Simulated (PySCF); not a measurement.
Compound: C₆H₁₁F₃N (charge +1).
SMILES with atom numbers: `[CH2:1]=[CH:2][CH2:3][C@H:4]([NH2+:5][CH3:6])[C:7]([F:8])([F:9])[F:10]` (hydrogens: H11, H12 on C1; H13 on C2; H14, H15 on C3; H16 on C4; H17, H18 on N5; H19, H20, H21 on C6)

Computed with PBE0-D3(BJ)/def2-SVP geometry optimisation, gas phase in PySCF.

Entries marked ? are missing. Bonds in one row agree within 0.01 Å.

```tsv
coordinate	value
C1=C2	1.338 Å
C2–C3	1.499 Å
C3–C4	1.531 Å
C4–N5	?
N5–C6	?
C4–C7	?
C7–F8	1.314 Å
C7–F9, C7–F10	1.335 Å
C1–H11	1.096 Å
C1–H12	1.093 Å
C2–H13	1.097 Å
C3–H14	1.100 Å
C3–H15	1.103 Å
C4–H16	1.101 Å
N5–H17	1.042 Å
N5–H18	1.031 Å
C6–H19, C6–H20, C6–H21	1.096 Å
C1–C2–C3	?
C2–C3–C4	110.6°
C3–C4–N5	108.9°
C3–C4–C7	?
N5–C4–C7	109.0°
C4–N5–C6	?
C4–C7–F8	110.2°
C4–C7–F9	111.1°
F8–C7–F9	109.2°
F9–C7–F10	107.7°
```

Problem. Estimate the withheld lengths and angles.

Solution. 
- C4–N5 = 1.496 Å, drawn single (sp3 carbon bound to nitrogen to ammonium nitrogen); 0.03 Å above the sum of covalent radii, 1.47 Å.
- N5–C6 = 1.487 Å, drawn single (ammonium nitrogen to N-methyl carbon); 0.02 Å above the sum of covalent radii, 1.47 Å.
- C4–C7 = 1.530 Å, drawn single (sp3 carbon bound to nitrogen to CF3 carbon); 0.01 Å above the sum of covalent radii, 1.52 Å.
- C1–C2–C3 = 124.0°, at the alkene CH carbon; the outer atoms are 2.506 Å apart.
- C3–C4–C7 = 112.6°, at the sp3 carbon bound to nitrogen; the outer atoms are 2.547 Å apart.
- C4–N5–C6 = 117.5°, at the ammonium nitrogen; the outer atoms are 2.550 Å apart.

Radii are Cordero's, carbon taken as 0.76, 0.73 or 0.69 Å for four, three, and two or fewer neighbours.

No frequency check. Torsions: C1–C2–C3–C4 107°, C2–C3–C4–N5 -55°, C3–C4–N5–C6 154°.

One conformer stands for the species.

Cost: the PBE0-D3(BJ)/def2-SVP geometry optimisation behind this (21 atoms in its input) took 3 min of wall time on one thread (processor not recorded).
